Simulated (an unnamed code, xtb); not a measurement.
One start, two levels: SnH(SiH3)3, start shape: seesaw, trans H/Si.

```xyz
14

Sn     0.9120     0.0337     0.5726
H      1.4372     1.1472     1.7446
Si     0.1395    -1.6038    -1.1510
H     -0.0868    -0.9011    -2.4337
H      1.1709    -2.6488    -1.3370
H     -1.1237    -2.2325    -0.7041
Si     0.7800     1.8727    -1.1154
H      1.1851     3.1500    -0.4870
H      1.6857     1.5710    -2.2464
H     -0.6089     1.9873    -1.6135
Si    -1.0778    -0.5129     1.9836
H     -1.9022    -1.5348     1.3005
H     -0.6266    -1.0378     3.2918
H     -1.8844     0.7099     2.1951
```
Charge 0, spin multiplicity 1.

With GFN2-xTB (xtb) the first stationary point (minimum) lies 186.8 kJ/mol below the start; the intended bonds are there, in a shape that is four-coordinate with largest angles of 117° and 117°; point group C1.

Problem. What does PBE0/def2-TZVP with def2 ECPs, restricted as run in the unnamed code give from the same start?

Solution. The same connectivity: the first stationary point (minimum) lies 187.1 kJ/mol below the start; the intended bonds are there, in a shape that is tetrahedral; point group C3v.
Bond lengths (Å): Sn1–H2 1.714, Sn1–Si3 2.568, Sn1–Si7 2.568, Sn1–Si11 2.568, Si3–H4 1.487, Si3–H5 1.487, Si3–H6 1.487, Si7–H8 1.487, Si7–H9 1.487, Si7–H10 1.487, Si11–H12 1.487, Si11–H13 1.487, Si11–H14 1.487; angles (°): H2–Sn1–Si3 108.3, H2–Sn1–Si7 108.2, H2–Sn1–Si11 108.3, Si3–Sn1–Si7 110.7, Si3–Sn1–Si11 110.6, Si7–Sn1–Si11 110.6, Sn1–Si3–H4 110.5, Sn1–Si3–H5 110.6, Sn1–Si3–H6 109.8, H4–Si3–H5 108.7, H4–Si3–H6 108.6, H5–Si3–H6 108.6, Sn1–Si7–H8 110.6, Sn1–Si7–H9 110.5 (the first ones only).  Bonds are judged by distance (1.2 times the sum of covalent radii, 1.32 for bridging hydrogen, 1.5 where pieces are held stiffly; atoms across a flat four-ring of two O, N, S or halogen bridges, and doubly bridged s-block atoms, are not joined).
